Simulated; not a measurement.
The numbers below are computed, except where a source is named.
Polarisability of the iron ion Fe7+, [Ar] 3d1, at imaginary frequency. Code: a radial shooting solver on a logarithmic mesh with Libxc functionals. Model: scalar-relativistic Kohn-Sham, exchange-only LDA, spin-polarised, spherical densities, finite nucleus; open shells are filled with parallel spins first; Fermi nuclear charge, rms radius 3.7377 fm. Response by self-consistent Sternheimer equations with the Hartree and adiabatic exchange-only LDA kernel, the relativistic mass of each level held fixed and spin-orbit coupling left out.

| w (hartree) | alpha1(iw) (bohr^3) |
|---|---|
| 0.00266 | 0.5660 |
| 0.0143 | 0.5660 |
| 0.0360 | 0.5659 |
| 0.0697 | 0.5657 |
| 0.118 | 0.5651 |
| 0.186 | 0.5636 |
| 0.280 | 0.5606 |
| 0.413 | 0.5545 |
| 0.605 | 0.5419 |
| 0.892 | 0.5166 |
| 1.35 | 0.4664 |
| 2.12 | 0.3756 |
| 3.59 | 0.2430 |
| 6.94 | 0.1099 |
| 17.5 | 0.02828 |

Static values: alpha1 = 0.5660 bohr^3 (0.08388 angstrom^3; uncoupled 0.8583). C6 = 0.7563, triple-dipole C9 = 0.3086 atomic units. One-pole (London) frequency 4 C6 / (3 alpha1^2) = 3.147 hartree, against 4.997 for minus the highest occupied eigenvalue.

Run time: the calculation behind this took 1.2 s of wall time on one thread (processor not recorded).
